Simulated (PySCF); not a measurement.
Species: C₄H₆FO₃ (charge -1).
SMILES with atom numbers: `[CH3:1][C@H:2]([CH2:3][F:4])[O:5][C:6](=[O:7])[O-:8]` (hydrogens: H9, H10, H11 on C1; H12 on C2; H13, H14 on C3)

The geometry is computed with GFN2-xTB (gas phase).

Question: Give the optimised bond lengths and angles.

Answer: 
```
                 bond  length (Å)   order
                C1–C2       1.528  single
                C2–C3       1.535  single
                C3–F4       1.386  single
                C2–O5       1.392  single
                O5–C6       1.492  single
                C6=O7       1.220  double
                C6–O8       1.213  single
C1–H9, C1–H10, C1–H11       1.088  single
               C2–H12       1.103  single
               C3–H13       1.092  single
               C3–H14       1.095  single
```

Bonds in one row agree within 0.01 Å and their mean is given. Orders are formal, as drawn. A selection of angles:
```
   angle  degrees
C1–C2–C3    111.0
C1–C2–O5    109.2
C3–C2–O5    108.9
C2–C3–F4    112.1
C2–O5–C6    116.4
O5–C6–O7    114.9
O5–C6–O8    111.5
O7–C6–O8    133.6
```

Torsions: C1–C2–C3–F4 55° (synclinal); C1–C2–O5–C6 -162° (antiperiplanar); C2–O5–C6–O7 -1° (synperiplanar).

C6 (carbonate carbon) is planar (angles 133.6°, 114.9° and 111.5°, sum 360.0°, 0.00 Å off the plane of its three neighbours). The 4 C–O bonds span 1.213 Å (C6–O8, drawn single in one of several resonance forms) to 1.492 Å (O5–C6, drawn single), a spread of 0.279 Å. Of the pairs four or more bonds apart, O7···H12 is among the closest relative to their van der Waals radii: 2.36 Å, 87 % of the sum of Bondi's values.

Point group: C1 (no symmetry element, even within 0.4 Å). GFN2-xTB frequencies: not computed here.

One conformer stands for the species.

Run time: the PBE0/pcSseg-1 NMR shielding run behind this (14 atoms in its input) took 20 s of wall time on one thread of Arm Neoverse V2, with a peak memory of 0.76 GiB. The host was shared with other jobs, which can slow a run.
